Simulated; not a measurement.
Results of a calculation; reference values are marked as such.
All-electron atom: neutral mercury in [Hg].

Level of theory: scalar-relativistic Kohn-Sham, LDA (Slater exchange, VWN5 correlation), spin-unpolarised, spherical densities, finite nucleus; Fermi nuclear charge, rms radius 5.4648 fm (a radial shooting solver on a logarithmic mesh with Libxc functionals).

Energy parts (eV):
total: -533541.57
kinetic: 598398.46
electron-nucleus: -1329077.80
Hartree: 206922.96
exchange-correlation: -9785.19

Orbitals (lengths in bohr, moments of r in powers of bohr; <r^-3> diverges for s and p1/2):
orbital  occ.  eigenvalue (eV)  <r^-3>
1s          2        -83069.55       -
2s          2        -14725.29       -
2p          6        -12708.18   26760
3s          2        -3494.093       -
3p          6        -2911.007    6148
3d         10        -2295.042   758.8
4s          2        -767.5000       -
4p          6        -576.1731    1493
4d         10        -348.7065   161.7
4f         14         -96.3430   31.74
5s          2        -118.4742       -
5p          6         -66.7730   262.6
5d         10         -10.0780   15.51
6s          2          -7.1229       -
6p          0          -1.1842   9.782

The highest occupied level is 6s at -7.123 eV. The electron density at the nucleus is 2.49e+06 e/bohr^3 (large components only). The density falls to 0.001 e/bohr^3 at r = 4.30 bohr. Summed over all electrons, <r^2> = 61.12 bohr^2, which gives a Langevin (diamagnetic) susceptibility term of -48.4 x 10^-6 cm^3/mol.

Cost: the run behind this took 7.4 s (wall time) on one thread (processor not recorded).
